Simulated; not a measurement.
The thorium ion Th44+, 46 electrons, occupied as [Kr] 4d10. All-electron calculation, scalar-relativistic Kohn-Sham, LDA (Slater exchange, Perdew-Wang correlation), spin-polarised, spherical densities, point nucleus. Program: a radial shooting solver on a logarithmic mesh with Libxc functionals.

X-ray form factor f0, the Fourier transform of the density (f0(0) = 46):

sin(theta)/lambda (1/angstrom),f0 (electrons)
0.05,45.951
0.1,45.804
0.15,45.560
0.2,45.222
0.25,44.794
0.3,44.279
0.4,43.009
0.5,41.462
0.6,39.691
0.8,35.723
1,31.578
1.25,26.738
1.5,22.709
2,17.368

Cost: the calculation behind this needed 0.3 s on one thread (processor not recorded).
